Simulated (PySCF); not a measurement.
**Assigning NMR signals**

Atom-mapped SMILES (the numbers label the heavy atoms): `[CH3:1][O:2][CH2:3][c:4]1[cH:5][n:6][cH:7][n:8]1[SiH3:9]` (H(Xn): hydrogen on atom n).

PySCF 2.14 calculation with geometry from PBE0-D3(BJ)/def2-SVP and shielding tensors at CAM-B3LYP/pcSseg-1 (GIAO); gas phase, single conformer, equivalent nuclei averaged, non-relativistic.

δ = σ(ref) − σ, references computed at the same level: TMS for $^{13}$C, $^{1}$H.

Q: Assign these signals to the numbered atoms. $^{13}$C{$^{1}$H} NMR (computed): δ 149.8 (CH), 139.7 (CH), 139.4 (C), 67.1 (CH2), 56.5 (CH3).

A: 
149.8 → C7, aromatic CH between two ring heteroatoms
139.7 → C5, aromatic CH next to a ring nitrogen
139.4 → C4, substituted aromatic carbon next to a ring nitrogen
67.1 → C3, sp3 CH2 bonded to O, on an aromatic ring: pulled downfield by the heteroatom
56.5 → C1, methyl carbon bonded to O: pulled downfield by the heteroatom

C5 and C4 lie closer than the usual error of such a calculation, so a measured spectrum could show them in the other order.

Q: Assign these signals to the numbered atoms. $^{1}$H NMR (400 MHz, computed): δ 7.32 (m, 1H), 7.08 (m, 1H), 4.76 (s, 3H), 4.51 (s, 2H), 3.13 (s, 3H).

A: 
| δ (ppm) | atoms | environment | reason |
| --- | --- | --- | --- |
| 7.32 | H(C7) | hydrogen on an aromatic CH between two ring heteroatoms | it sits in the deshielding region of the aromatic ring current |
| 7.08 | H(C5) | hydrogen on an aromatic CH next to a ring nitrogen | the ring current deshields protons in the ring plane |
| 4.76 | H(Si9) | hydrogen on a silicon bonded to N | – |
| 4.51 | H(C3) | hydrogen on an sp3 CH2 bonded to O, on an aromatic ring | its carbon carries O, hence the downfield position |
| 3.13 | H(C1) | hydrogen on a methyl carbon bonded to O | its carbon carries O, an electronegative neighbour |

Shifts are as computed, not scaled to solution data. Of 1211 compounds with measured shifts, 218 miss one by over three times the rms of a fit or turn the order of signals round; such compounds aren't used in these exercises. No couplings were computed; multiplicities are counted from neighbouring protons, with m where these are inequivalent, close in shift, in a saturated or five-membered ring or joined by F or P, and br s for small geminal =CH2 splittings.

Time and hardware: the CAM-B3LYP/pcSseg-1 NMR shielding run behind this (19 atoms in its input) took 85 s (wall time) on one thread of Arm Neoverse N1, with a peak memory of 1.1 GiB. The host was shared with other jobs.
